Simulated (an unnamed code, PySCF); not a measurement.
Breaking the Ga1–H2 bond in GaH4N (SMILES [NH2][GaH2]) (multiplicity 1 held, fragments rigid). Energies count from the point at 1.562 Å.
Geometry at that point (charge 0, multiplicity 1):
```xyz
6

Ga     0.0071    -0.1752    -0.3421
H     -1.2916    -0.0769    -1.2036
H      1.3319    -0.9094    -0.7224
N     -0.0268     0.6560     1.2808
H     -0.8205     1.1614     1.6389
H      0.7460     0.6643     1.9262
```

Restricted levels (R-, RO-) in cc, def2 and unpolarised 6-31G sets keep to the state of the molecule at rest. Unrestricted levels (U-) break spin symmetry where that is lower. Curves can end on different states.

Cores are frozen in the correlated methods. Filled d and f shells under p-block atoms count as core. Rows in 3-21G carry no dispersion term and start afresh at each structure; the Pople sets are all-electron and without relativity.

Programs: unnamed code (Gaussian basis) for Hartree–Fock, density functionals and correlated methods; PySCF for 3-21G rows.

```
level              energy at R = 4.997 Å (kcal/mol)
-----------------  --------------------------------
R-HF/3-21G                                   162.19
R-PBE/cc-pVTZ                                106.22
R-r2SCAN/cc-pVTZ                             115.55
U-B3LYP/cc-pVTZ                               84.70
U-wB97X-V/cc-pVTZ                        (withheld)
U-MP2/cc-pVTZ                            (withheld)
R-CCSD/cc-pVTZ                                92.41
R-CCSD(T)/cc-pVTZ                             74.93
U-CCSD(T)/cc-pVTZ                             84.49
```

This far out, restricted coupled cluster fails: R-CCSD ends too high and the triples correction pulls R-CCSD(T) too low, so neither value is the bond's true energy.

**Question.** Complete the blanks.

**Answer.** 
- U-wB97X-V/cc-pVTZ, energy at R = 4.997 Å (kcal/mol): 87.56
- U-MP2/cc-pVTZ, energy at R = 4.997 Å (kcal/mol): 81.40

Doubts at one or more of the structures used: a restricted determinant that unrestricted orbitals would lower (R-HF/3-21G, R-PBE/cc-pVTZ, R-r2SCAN/cc-pVTZ, R-CCSD/cc-pVTZ, R-CCSD(T)/cc-pVTZ); a spin-contaminated determinant (U-B3LYP/cc-pVTZ, U-wB97X-V/cc-pVTZ, U-MP2/cc-pVTZ, U-CCSD(T)/cc-pVTZ); other coupled-cluster roots lie near (R-CCSD/cc-pVTZ, R-CCSD(T)/cc-pVTZ); T1 above 0.05 (R-CCSD/cc-pVTZ, R-CCSD(T)/cc-pVTZ).

The unnamed code is a first-principles code.
